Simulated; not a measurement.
Results of a calculation; reference values are marked as such.
All-electron atom: the uranium ion U+ in [Xe] 4f14 5d10 5f3 6p6 7s2 6d2 (not the ground configuration).

Code: a radial shooting solver on a logarithmic mesh with Libxc functionals. Model: scalar-relativistic Kohn-Sham, BLYP, spin-unpolarised, spherical densities, finite nucleus; Fermi nuclear charge, rms radius 5.8571 fm.

Energy parts (eV):
| part | energy |
|---|---|
| total | -760800.82 |
| kinetic | 893464.09 |
| electron-nucleus | -1923321.65 |
| Hartree | 281906.05 |
| exchange-correlation | -12849.30 |

Orbitals (lengths in bohr, moments of r in powers of bohr; <r^-3> diverges for s and p1/2; r(90%) holds 90 % of the orbital's charge):
| orbital | occ. | eigenvalue (eV) | r(90%) | <1/r> | <r^4> | <r^-3> |
|---|---|---|---|---|---|---|
| 1s | 2 | -115945.4 | 0.0253 | 122.5 | 1.961e-07 | - |
| 2s | 2 | -21694.78 | 0.0896 | 28.89 | 0.00002685 | - |
| 2p | 6 | -18041.48 | 0.0874 | 24.15 | 0.00002440 | 47500 |
| 3s | 2 | -5489.256 | 0.217 | 10.65 | 0.0009469 | - |
| 3p | 6 | -4474.432 | 0.228 | 9.320 | 0.001128 | 11520 |
| 3d | 10 | -3590.322 | 0.214 | 8.648 | 0.0008710 | 1281 |
| 4s | 2 | -1409.911 | 0.458 | 4.650 | 0.01915 | - |
| 4p | 6 | -1078.186 | 0.498 | 4.093 | 0.02658 | 3028 |
| 4d | 10 | -743.1928 | 0.529 | 3.697 | 0.03345 | 306.7 |
| 4f | 14 | -388.0759 | 0.549 | 3.353 | 0.03870 | 68.46 |
| 5s | 2 | -324.8936 | 0.941 | 2.097 | 0.3460 | - |
| 5p | 6 | -222.2183 | 1.07 | 1.810 | 0.5692 | 716.7 |
| 5d | 10 | -113.7388 | 1.28 | 1.503 | 1.161 | 59.28 |
| 5f | 3 | -16.3862 | 2.13 | 0.9774 | 9.436 | 6.240 |
| 6p | 6 | -34.7506 | 2.51 | 0.7401 | 17.25 | 126.9 |
| 6d | 2 | -10.7307 | 3.92 | 0.4892 | 101.4 | 6.021 |
| 7s | 2 | -10.8601 | 5.00 | 0.3615 | 270.3 | - |

The highest occupied level is 6d at -10.731 eV. Summed over all electrons, <r^2> = 88.68 bohr^2, which gives a Langevin (diamagnetic) susceptibility term of -70.2 x 10^-6 cm^3/mol. The electron density at the nucleus is 6.767e+06 e/bohr^3 (large components only). The density falls to 0.001 e/bohr^3 at r = 4.98 bohr.

The run behind this took 0.23 s of wall time on one thread (processor not recorded).
